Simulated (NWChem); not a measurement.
```json
[
 {"": "A", "SMILES": "O[SiH2][SiH](F)F", "formula": "Si2H4OF2", "geometry optimised at": "PBE0/def2-SVP"},
 {"": "B", "SMILES": "N#Cc1ccccc1", "formula": "C7H5N", "geometry optimised at": "PBE0/def2-SVP"},
 {"": "C", "SMILES": "F[SiH2]CCCl", "formula": "C2H6ClFSi", "geometry optimised at": "PBE-D3(BJ)/def2-SVP"},
 {"": "D", "SMILES": "n1cc(S)sc1", "formula": "C3H3NS2", "geometry optimised at": "PBE0/def2-SVP"}
]
```

**Question.** Rank by dipole moment, lowest first, as NWChem gives it at B3LYP/6-31G*. Flexible species stand in one conformer each, which need not be the lowest.

**Answer.** A (1.02 D), D (1.44 D), C (1.98 D), B (4.54 D)
